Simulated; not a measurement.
Problem. Name a neutral molecule of Al, B, C, F, Ge and H with LUMO energy (PBE/def2-TZVPP) between -3.35 and -3.05 eV and HOMO energy (PBE0/def2-TZVPP) between -7.05 and -6.75 eV (PBE0-D4/def2-TZVP geometry).

Solution. `C[B]([GeH3])[AlH][F]` (-3.32 eV, -7.03 eV). Other molecules can fit too; these were computed, each in one conformer that needn't be the lowest.

Wall-clock time of a run on this molecule: PBE0-D4/def2-TZVP vibrational analysis, 4.2 min. It ran on 4 threads of Arm Neoverse V1. Shared host; development build.
